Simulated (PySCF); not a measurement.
Molfile (atoms numbered from 1):
```
CH11NSi3
     RDKit          3D

 16 15  0  0  0  0  0  0  0  0999 V2000
    2.6912    0.3224   -0.8523 N   0  0  0  0  0  0  0  0  0  0  0  0
    2.2321   -0.1309    0.7646 Si  0  0  0  0  0  4  0  0  0  0  0  0
   -0.0093   -0.8112    0.6562 Si  0  0  0  0  0  4  0  0  0  0  0  0
   -1.0284    0.4757   -0.2879 C   0  0  0  0  0  0  0  0  0  0  0  0
   -2.8665    0.0891   -0.4053 Si  0  0  0  0  0  4  0  0  0  0  0  0
    3.6733    0.4715   -1.0601 H   0  0  0  0  0  0  0  0  0  0  0  0
    2.1269    1.0119   -1.3376 H   0  0  0  0  0  0  0  0  0  0  0  0
    2.3535    0.9489    1.8094 H   0  0  0  0  0  0  0  0  0  0  0  0
    3.1370   -1.2418    1.1936 H   0  0  0  0  0  0  0  0  0  0  0  0
   -0.5781   -0.9860    2.0320 H   0  0  0  0  0  0  0  0  0  0  0  0
   -0.1175   -2.1280   -0.0497 H   0  0  0  0  0  0  0  0  0  0  0  0
   -0.6218    0.5663   -1.3102 H   0  0  0  0  0  0  0  0  0  0  0  0
   -0.9073    1.4603    0.1964 H   0  0  0  0  0  0  0  0  0  0  0  0
   -3.5904    1.1457   -1.1803 H   0  0  0  0  0  0  0  0  0  0  0  0
   -3.4650    0.0139    0.9628 H   0  0  0  0  0  0  0  0  0  0  0  0
   -3.0791   -1.2239   -1.0881 H   0  0  0  0  0  0  0  0  0  0  0  0
  1  2  1  0
  2  3  1  0
  3  4  1  0
  4  5  1  0
  1  6  1  0
  1  7  1  0
  2  8  1  0
  2  9  1  0
  3 10  1  0
  3 11  1  0
  4 12  1  0
  4 13  1  0
  5 14  1  0
  5 15  1  0
  5 16  1  0
M  END
```

Geometry: PBE0-D3(BJ)/def2-SVP; GIAO absolute shieldings from PySCF, gas phase, non-relativistic, averaged over equivalent atoms.

At PBE0/pcSseg-1 (161 basis functions, 20 s wall time on 1 thread of an Intel Xeon Platinum 8375C, shared host):
```tsv
atoms	σ (ppm)
N1	269.4
Si2	400.9
Si5	414.7
Si3	419.9
C4	202.9
H8/H9	26.36
H14/H15/H16	27.18
H10/H11	27.41
H6/H7	31.52
H12/H13	31.60
```

Q: Estimate the result of repeating the calculation with B97-2/pcSseg-2.

A: 
| atoms | σ at B97-2/pcSseg-2 | change |
| --- | --- | --- |
| N1 | 262.0 | -7.4 |
| Si2 | 397.0 | -3.9 |
| Si5 | 409.2 | -5.5 |
| Si3 | 413.9 | -6.0 |
| C4 | 199.9 | -3.0 |
| H8/H9 | 26.45 | +0.09 |
| H14/H15/H16 | 27.34 | +0.16 |
| H10/H11 | 27.50 | +0.09 |
| H6/H7 | 31.44 | -0.08 |
| H12/H13 | 31.55 | -0.05 |

The largest change is at N1 (nitrogen bonded to Si, 2 H). Cost: 355 basis functions, 62 s wall time on 1 thread of an Intel Xeon Platinum 8375C, shared host.
